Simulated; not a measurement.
Input (BHLYP/def2-TZVPD):

Input:
```yaml
crystal:
  periodic: [false, false, false]
  atoms:
    - {symbol: Pb, position_ang: [0.00370110, -0.00395228, 0.48272304]}
    - {symbol: Cl, position_ang: [1.30562040, 1.59907514, -1.16127885]}
    - {symbol: Cl, position_ang: [-1.32347278, -1.58001119, -1.16714994]}
basis:
  gaussian:
    orbitals: def2-TZVPD
hamiltonian:
  xc: {name: BHLYP}
total_charge: -1
magnetization: {spin_polarized: true, initial_magnetization: 1}
output: {forces: true}
```

End of the output:

```
WARN dft: RAYON_NUM_THREADS=1 ignored (pool sized by the plan → 1); use --threads N
Functional definition: BHLYP
integrals: 0.08 GiB planned
1183 factors; their error is unknown
mean field: 0.93 GiB planned
mean field evaluation 1: about -30295.4410 eV, gradient 8.8e0 eV
mean field evaluation 2: about -30295.5921 eV, gradient 8.2e0 eV
mean field evaluation 4: about -30295.8560 eV, gradient 3.3e-1 eV
mean field evaluation 8: about -30296.0656 eV, gradient 1.8e-1 eV
mean field evaluation 16: about -30296.0657 eV, gradient 1.0e-4 eV
mean field -30296.06571153 eV, -1113.3598794880 hartree, gradient 4.7e-5 eV, S^2 0.753175; 1 other end points of the search recorded, 0 dependent functions left out
the calculation of the forces begins
reference -30296.06585945 eV, -1113.3598849237 hartree; 29, 28 occupied and 119, 120 virtual orbitals, 1183 factors
Total energy: -30296.06585945 eV, -1113.3598849237 hartree
Atom 0 at     0.003701    -0.003952     0.482723 Å, force    -0.000794     0.000848    -0.103590 eV/Å
Atom 1 at     1.305620     1.599075    -1.161279 Å, force    -0.049636    -0.060923     0.051683 eV/Å
Atom 2 at    -1.323473    -1.580011    -1.167150 Å, force     0.050430     0.060075     0.051907 eV/Å
Dipole moment:     0.008636    -0.009222     1.126390 e Å
```
